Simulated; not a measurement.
Reaction (redistribution): `C#[C][Zr]([C]#C)([C]#C)[C]#C` + `CO[SiH](O)F` → `C#[C][Zr]([OH])([C]#C)[C]#C` + `C#C[SiH](F)OC`

Isolated molecules relaxed with PBE0-D4/def2-TZVP; ΔE leaves out vibrations. CBS: MP2 limit from def2 TZ/QZ plus the TZ coupled-cluster correction, frozen cores. Functionals use def2-TZVPP. def2 core potentials past Kr. For Zr outer-core shells are correlated without core-valence functions, which leaves a few kJ/mol of doubt a bond. One conformer a species, not always the lowest.

```tsv
species	BHLYP energy (Eh)
`C#[C][Zr]([C]#C)([C]#C)[C]#C`	-353.91046
`CO[SiH](O)F`	-581.07242
`C#[C][Zr]([OH])([C]#C)[C]#C`	-353.07066
`C#C[SiH](F)OC`	-581.92791
```

Question: Work out ΔE.

Answer: ΔE = (-353.07066) + (-581.92791) − (-353.91046) − (-581.07242) = -0.01569 Eh = -0.43 eV. CCSD(T)/CBS gives -0.46 eV.

Largest T1 diagnostic among the species: 0.017.

Leaving LDA and LC-ωPBE aside and taking each functional with its dispersion term where it has one, the values, not all of them listed here, spread over 0.15 eV, from ωB97X-V to B97M-V. LDA lies −0.05 eV from PBE without D4. At CCSD(T), def2-SVP lies −0.23 eV from the extrapolated value and def2-TZVPP +0.04 eV.

Wall-clock times of runs on species here: PBE0-D4/def2-TZVP vibrational analysis (4 runs), 1.8 to 3.2 min each. They ran on 2 to 4 threads of AMD EPYC 7R13 or Arm Neoverse V1 (where recorded), plus one NVIDIA H100 GPU for 2 of the runs. Some shared hosts and GPUs; development build.
